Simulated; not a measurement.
Es59+, 40 electrons, occupied as [Kr] 4d4.

All-electron calculation, Dirac Kohn-Sham, relativistic LDA (MacDonald-Vosko exchange, VWN5 correlation), spin-unpolarised, spherical densities, finite nucleus; open shells fill j = l - 1/2 first; Fermi nuclear charge, rms radius 5.85 fm (estimated from 0.836 A^(1/3) + 0.57 fm). Program: a radial shooting solver on a logarithmic mesh with Libxc functionals.

Energy parts (eV):
total: -846368.38
kinetic: 1095620.74
electron-nucleus: -2089307.65
Hartree: 155618.25
exchange-correlation: -8299.73

Orbitals (lengths in bohr, moments of r in powers of bohr; r(max) is where P^2 peaks; r(90%) holds 90 % of the orbital's charge):
orbital  occ.  eigenvalue (eV)  <1/r>    r(max)  r(90%)       <r^4>
1s1/2       2        -140800.1  139.7  0.007116  0.0229   1.341e-07
2s1/2       2        -29781.36  35.97   0.04349  0.0805  0.00001741
2p1/2       2        -28947.71  35.97   0.03032  0.0692   9.689e-06
2p3/2       4        -23488.87  24.75   0.04015  0.0839  0.00002073
3s1/2       2        -10073.70  13.15    0.1226   0.193   0.0005874
3p1/2       2        -9696.787  13.06    0.1128   0.185   0.0004870
3p3/2       4        -8377.640  10.08    0.1316   0.211   0.0008258
3d3/2       4        -7801.028  9.964    0.1003   0.187   0.0005026
3d5/2       6        -7541.299  9.410    0.1052   0.194   0.0005811
4s1/2       2        -4692.731  6.179    0.2607   0.375    0.008631
4p1/2       2        -4522.182  6.100    0.2546   0.372    0.008237
4p3/2       4        -4081.785  5.059    0.2847   0.410     0.01223
4d3/2       4        -3825.078  4.940    0.2671   0.398     0.01070
4d5/2       0        -3737.707  4.744    0.2749   0.408     0.01180
5s1/2       0        -2695.750  3.513    0.4660   0.627     0.06970
5p1/2       0        -2612.442  3.466    0.4648   0.629     0.07014
5p3/2       0        -2417.847  3.009    0.5060   0.678     0.09523

The highest occupied level is 4d3/2 at -3825.1 eV. Summed over all electrons, <r^2> = 1.394 bohr^2, which gives a Langevin (diamagnetic) susceptibility term of -1.1 x 10^-6 cm^3/mol. For comparison, the ionisation energy in NIST's Atomic Spectra Database is 3866 eV (theoretical). In exact Kohn-Sham theory the highest level is minus the ionisation energy, but local and semilocal functionals leave it too shallow, through self-interaction and a potential that decays too fast; potentials with the right tail come closer.

Beside tabulated values, note that spin-unpolarised runs miss the spin-polarisation part of the exchange energy of open shells.

Run time: the calculation behind this needed 0.11 s of wall time on one thread (processor not recorded).
